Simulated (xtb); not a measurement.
ammonia borane (H6BN), singlet, from a rough starting geometry.

Here is a job for xtb.
```
$ xtb mol.xyz --gfn 2 --opt vtight --json

# file mol.xyz
8

B     -0.81724279     0.05768623    -0.00821569
N      0.84682074    -0.12671071     0.01248053
H     -1.20458652    -0.61642212    -0.87876689
H     -0.98840644     1.26422829    -0.25535226
H     -1.20777515    -0.19225852     1.10882778
H      1.00278876    -0.99446432     0.28127980
H      1.21639823     0.57415895     0.66924830
H      1.17501844     0.05428883    -0.86502284
```

**Question.** What does this run give for the dipole moment, HOMO-LUMO gap, total energy at the end of the optimisation?

**Answer.** 
The dipole moment is 6.03 D and the HOMO-LUMO gap comes out as 9.08 eV. The total energy at the end of the optimisation is -7.202432 Ha.
